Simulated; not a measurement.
Computed with an electronic-structure code on PBE0-D4/def2-TZVP structures; ΔE is electronic, products minus reactants. CBS: MP2 limit from def2 TZ/QZ plus the TZ coupled-cluster correction, frozen cores. This one scheme is used for every species. DFT in def2-TZVPP. B3LYP here is the variant with VWN-RPA as its local correlation; programs differ in this. One conformer a species, not always the lowest.

Reaction (ligand exchange at the Si–C bond): `C[SiH2]C(=N)N` + NH₃ → `N=C(N)[SiH2]N` + CH₄

`C[SiH2]C(=N)N`:

```xyz
13

C    -1.044    0.048   -1.812
Si   -0.089    0.894   -0.460
C     0.277   -0.340    0.938
N    -0.623   -1.228    1.127
N     1.409   -0.155    1.683
H    -1.377    0.760   -2.569
H    -0.432   -0.716   -2.296
H    -1.914   -0.444   -1.374
H    -0.846    2.035    0.123
H     1.215    1.435   -0.949
H    -0.402   -1.847    1.912
H     2.153    0.410    1.314
H     1.674   -0.851    2.363
```

NH₃:

Z-matrix (Å, degrees):
```
N
H 1 1.013
H 1 1.013 2 107.1
H 1 1.013 2 107.1 3 -114.5
```

`N=C(N)[SiH2]N`:

```xyz
12

N    -1.641   -0.541   -0.675
C    -0.663   -0.716    0.128
N    -0.578   -1.861    0.862
Si    0.717    0.573    0.327
N     0.697    1.563   -1.070
H    -1.536    0.346   -1.162
H     0.092   -1.951    1.602
H    -1.376   -2.477    0.871
H     1.996   -0.155    0.590
H     0.447    1.460    1.488
H     0.977    1.208   -1.970
H     0.869    2.551   -0.992
```

CH₄:

Cartesian coordinates in Å:
```
C 0.000 0.000 0.000
H -0.919 0.584 0.050
H -0.246 -1.060 -0.057
H 0.598 0.187 0.892
H 0.567 0.290 -0.884
```

(1) Is it downhill or uphill in electronic energy at CCSD(T)/CBS, and by how much? (Estimate.)

(2) What do these levels give: PBE-D4, r2SCAN-D4, PBE0-D4, B3LYP-D4, B2PLYP, PBE0, B3LYP, MP2/def2-TZVPP, SCS-MP2/def2-TZVPP, CCSD(T)/def2-TZVPP, MP2/def2-QZVPP, SCS-MP2/def2-QZVPP? (Best estimate.)

Largest T1 diagnostic among the species: 0.013.

Answers

(1) The program gave: Downhill: ΔE = -14.1 kcal/mol.

(2) Computed: PBE-D4 -13.3, r2SCAN-D4 -14.6, PBE0-D4 -13.7, B3LYP-D4 -14.9, B2PLYP -15.0, PBE0 -13.8, B3LYP -15.0, MP2/def2-TZVPP -14.5, SCS-MP2/def2-TZVPP -14.7, CCSD(T)/def2-TZVPP -13.9, MP2/def2-QZVPP -14.7, SCS-MP2/def2-QZVPP -14.9 kcal/mol.

In def2-TZVPP, CCSD(T) changes the Hartree–Fock value by +2.1 kcal/mol (the triples alone add +0.2 kcal/mol) and MP2 changes it by +1.4 kcal/mol.

Wall-clock times of runs on species here (4 to 13 atoms): PBE0-D4/def2-TZVPP single point (4 runs), 0.25 to 3.1 s each on 2 to 4 threads; B3LYP-D4/def2-TZVPP single point (4 runs), 0.4 to 5.5 s each on 2 to 4 threads; r2SCAN-D4/def2-TZVPP single point (4 runs), 0.6 to 5 s each on 2 to 4 threads; CCSD(T)/def2-QZVPP single point (2 runs), 4.8 to 10 s each on 2 threads; PBE0-D4/def2-TZVP relaxation (4 runs), 0.85 to 46 s each on 2 to 4 threads; CCSD(T)/def2-TZVPP single point (4 runs), 0.55 s to 3.7 min each on 2 to 4 threads. They ran on AMD EPYC 7R13 or Arm Neoverse V1 (where recorded). Some hosts were shared, so the times are rough. The program was a development build.
